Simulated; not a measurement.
Rn2+, 84 electrons, occupied as [Hg] 6p3 6d1 (not the ground configuration). Calculated with a radial shooting solver on a logarithmic mesh with Libxc functionals: Dirac Kohn-Sham, SOGGA, spin-unpolarised, spherical densities, point nucleus; open shells are shared between the two j in proportion to 2j + 1.

Normalised radial functions P(r) = r R(r) (large component), r in bohr:

| r | 5d5/2 | 6s1/2 | 7s1/2 |
|---|---|---|---|
| 0.001804 | 0.0001 | 0.0694 | 0.0302 |
| 0.002484 | 0.0001 | 0.0826 | 0.0360 |
| 0.003449 | 0.0003 | 0.0955 | 0.0416 |
| 0.004749 | 0.0008 | 0.1046 | 0.0456 |
| 0.00654 | 0.0019 | 0.1061 | 0.0462 |
| 0.009079 | 0.0047 | 0.0931 | 0.0406 |
| 0.0125 | 0.0110 | 0.0594 | 0.0259 |
| 0.01722 | 0.0247 | 0.0010 | 0.0004 |
| 0.0239 | 0.0537 | -0.0777 | -0.0339 |
| 0.03292 | 0.1071 | -0.1459 | -0.0636 |
| 0.04533 | 0.1941 | -0.1559 | -0.0679 |
| 0.06293 | 0.3101 | -0.0574 | -0.0249 |
| 0.08666 | 0.3971 | 0.1211 | 0.0528 |
| 0.1193 | 0.3498 | 0.2300 | 0.1001 |
| 0.1657 | 0.0600 | 0.0826 | 0.0354 |
| 0.2281 | -0.3698 | -0.2306 | -0.1010 |
| 0.3142 | -0.5834 | -0.2883 | -0.1240 |
| 0.4361 | -0.2306 | 0.1267 | 0.0592 |
| 0.6006 | 0.5078 | 0.4799 | 0.2062 |
| 0.8271 | 1.0472 | 0.1865 | 0.0579 |
| 1.139 | 1.0124 | -0.5173 | -0.2461 |
| 1.581 | 0.5933 | -0.8946 | -0.2964 |
| 2.178 | 0.2211 | -0.6888 | 0.0512 |
| 2.999 | 0.0478 | -0.2936 | 0.4776 |
| 4.163 | 0.0048 | -0.0623 | 0.5771 |
| 5.733 | 0.0002 | -0.0060 | 0.3452 |
| 7.895 | 0.0000 | -0.0002 | 0.1016 |
| 10.96 | 0.0000 | 0.0000 | 0.0117 |
| 15.09 | 0.0000 | 0.0000 | 0.0005 |

5d5/2: eigenvalue -66.886 eV, 2 radial nodes at r = 0.174, 0.486 bohr, <r> = 1.09 bohr, 90 % of the charge inside 1.60 bohr. 6s1/2: eigenvalue -42.706 eV, 5 radial nodes at r = 0.0173, 0.0703, 0.181, 0.403, 0.904 bohr, <r> = 1.79 bohr, 90 % of the charge inside 2.56 bohr. 7s1/2 (empty): eigenvalue -12.494 eV, 6 radial nodes at r = 0.0173, 0.0702, 0.180, 0.401, 0.879, 2.10 bohr, <r> = 4.11 bohr, 90 % of the charge inside 5.82 bohr.

Timing: the calculation behind this needed 0.24 s of wall time on one thread of Arm Neoverse V2. The host was shared, so the time is rough.
